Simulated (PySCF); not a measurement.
# Unknown compound

An unknown has the formula C7H14SSi. Its calculated NMR data are:

¹H NMR (300 MHz, computed): δ 4.45 (s, 3H), 1.83 (m, 1H), 1.79 (m, 1H), 1.76 (m, 1H), 1.66 (m, 1H), 1.58 (m, 1H), 1.47 (m, 1H), 1.46 (m, 1H), 1.33 (m, 1H), 1.12 (m, 1H), 0.79 (m, 1H), 0.43 (m, 1H).

¹³C{¹H} NMR (computed): δ 40.3 (CH2), 32.0 (CH), 30.7 (C), 29.4 (CH2), 28.2 (CH2), 27.8 (CH2), 19.6 (CH2).

Non-relativistic Hamiltonian, in vacuum, equivalent nuclei averaged, a single conformation. PBE0-D3(BJ)/def2-SVP structure; σ from GIAO-PBE0/pcSseg-1; PySCF.

Shifts are taken against calculated references (same method and geometry level): ¹H (σ = 31.27 ppm), ¹³C (σ = 184.41 ppm) against TMS.

**Question.** Which candidate is it?
A. [SiH3]S[C@@H]1C[C@H]2CCC[C@H]21
B. [SiH3]S[C@@H]1CC[C@H]2C[C@@H]1C2
C. [SiH3]S[C@@H]1CC12CCCC2

**Answer.** C. 

1. Rings plus π bonds: 2.
2. 7 carbon signals for 7 carbons: no two carbons are equivalent.
3. Carbon types of the structure: 1 × C, 1 × CH, 5 × CH2, leaving 3 H on heteroatoms.
4. δC 40.3, 29.4, 28.2, 27.8: sp3 CH2 in a ring; saturated and bonded to C and H only.
5. δC 32.0, 30.7, 19.6: three-membered-ring carbon.
6. δH 4.45: hydrogen on a silicon bonded to S.
7. δH 1.83, 1.79, 1.76, 1.66, 1.58, 1.47, 1.46, 0.79: hydrogen on an sp3 CH2 in a ring; far from electronegative atoms and π systems.
8. δH 1.33, 1.12, 0.43: hydrogen on a three-membered-ring carbon; cyclopropane-type protons are shielded by the ring.

The others: [SiH3]S[C@@H]1CC[C@H]2C[C@@H]1C2 has carbons computed at 50.4, 43.9, 41.3, 35.0, 31.7, 31.2, 26.4, with a different DEPT pattern; [SiH3]S[C@@H]1C[C@H]2CCC[C@H]21 has carbons computed at 51.5, 43.3, 35.9, 35.4, 34.7, 34.6, 27.0, with a different DEPT pattern.

Shifts are as computed. Against solution values, carbons near 30 ppm lie about +2 ppm off and those near 130 ppm about +5 ppm. Of 1313 compounds with measured shifts, 239 miss one by over three times the rms of a fit or turn the order of signals round; such compounds aren't used in these exercises. No couplings were computed; multiplicities are counted from neighbouring protons, with m where these are inequivalent, close in shift, in a saturated or five-membered ring or joined by F or P, and br s for small geminal =CH2 splittings.

Timing: 3 timed runs behind this (PBE0/pcSseg-1 NMR shielding; inputs of 23 atoms) took 47 to 56 s of wall time each, on one thread of Arm Neoverse V1 or Arm Neoverse V2. The hosts were shared, so the times are rough.
